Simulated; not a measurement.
Reaction (germylene formation by 1,1-elimination): `C[NH][GeH2][NH]C` → `[GeH2]` + `CNNC`

Isolated molecules relaxed with PBE0-D4/def2-TZVP; ΔE leaves out vibrations. CCSD(T)/CBS adds triple-zeta CCSD(T) − MP2 to the extrapolated MP2 energy (def2 sets, frozen cores). DFT in def2-TZVPP. B3LYP here is the variant with VWN-RPA as its local correlation; programs differ in this. For Ge outer-core shells are correlated without core-valence functions, which leaves a few kJ/mol of doubt a bond. Scalar relativity is left out up to krypton. One conformer a species, not always the lowest.

```
             level  ΔE (eV)  difference from CCSD(T)/CBS
            PBE-D4     3.18                        -0.26
         r2SCAN-D4     3.45                         0.01
           PBE0-D4     3.33                        -0.11
          B3LYP-D4     3.16                        -0.28
           ωB97X-V     3.36                        -0.08
           ωB97M-V     3.25                        -0.19
            B2PLYP     3.30                        -0.14
               PBE     3.08                        -0.36
            r2SCAN     3.42                        -0.02
              PBE0     3.24                        -0.20
             B3LYP     3.00                        -0.44
     HF/def2-TZVPP     3.16                        -0.28
    MP2/def2-TZVPP     3.76                         0.32
SCS-MP2/def2-TZVPP     3.58                         0.14
   CCSD/def2-TZVPP     3.44                         0.00
CCSD(T)/def2-TZVPP     3.48                         0.04
     HF/def2-QZVPP     3.15                        -0.29
    MP2/def2-QZVPP     3.74                         0.30
SCS-MP2/def2-QZVPP     3.57                         0.13
      HF/CBS(def2)     3.15                        -0.29
     MP2/CBS(def2)     3.72                         0.28
    CCSD/CBS(def2)     3.39                        -0.05
       CCSD(T)/CBS     3.44                            0
```

Largest T1 diagnostic among the species: 0.012.

The D4 term adds +0.16 eV with B3LYP and +0.09 eV with PBE0; it sums over pairs of atoms, weighted by their polarisabilities, and B3LYP, whose exchange is more repulsive, gets the larger term. From PBE to PBE0 (25 % exact exchange), in def2-TZVPP and without D4, ΔE moves by +0.16 eV. In def2-TZVPP, CCSD(T) changes the Hartree–Fock value by +0.33 eV (the triples alone add +0.05 eV) and MP2 changes it by +0.61 eV.

CCSD(T)/CBS has its own doubt, a few kJ/mol and more with outer-core shells, so smaller differences from it don't rank the levels.

Wall times of runs on species here (3 to 15 atoms): PBE0-D4/def2-TZVPP single point (3 runs), 0.55 to 14 s each on 2 to 4 threads, plus one NVIDIA H100 GPU for one of the runs; r2SCAN-D4/def2-TZVPP single point (3 runs), 1.2 to 16 s each on 2 to 4 threads, plus one NVIDIA H100 GPU for one of the runs; B97M-V/def2-TZVPP single point (2 runs), 1.7 to 2.6 s each on 2 to 4 threads; CCSD(T)/def2-QZVPP single point, 6.5 s on 2 threads; MP2/def2-QZVPP single point (2 runs), 9.5 to 19 s each on 2 to 4 threads, plus one NVIDIA H100 GPU for one of the runs; PBE0-D4/def2-TZVP vibrational analysis (2 runs), 3 to 50 s each on 2 to 4 threads. They ran on AMD EPYC 7R13 or Intel Xeon 6975P-C (where recorded). Some hosts and some GPUs were shared, and the program was a development build.
